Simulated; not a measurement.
The numbers below are computed, except where a source is named.
Species: Al3+. Configuration: [Ne].

Code: a radial shooting solver on a logarithmic mesh with Libxc functionals. Model: Dirac Kohn-Sham, PBE, spin-unpolarised, spherical densities, point nucleus.

Energy parts (hartree):
| part | energy |
|---|---|
| total | -240.72144 |
| kinetic | 241.29396 |
| electron-nucleus | -563.03731 |
| Hartree | 98.74177 |
| exchange-correlation | -17.71986 |

Orbitals (lengths in bohr, moments of r in powers of bohr):
orbital  occ.  eigenvalue (hartree)  <1/r>
1s1/2       2             -56.83896  12.63
2s1/2       2              -5.24173  2.350
2p1/2       2              -3.83761  2.231
2p3/2       4              -3.82118  2.220

The highest occupied level is 2p3/2 at -103.98 eV. The density falls to 0.001 e/bohr^3 at r = 1.98 bohr. Summed over all electrons, <r^2> = 3.678 bohr^2, which gives a Langevin (diamagnetic) susceptibility term of -2.91 x 10^-6 cm^3/mol.

The run behind this took 0.05 s of wall time on one thread (processor not recorded).
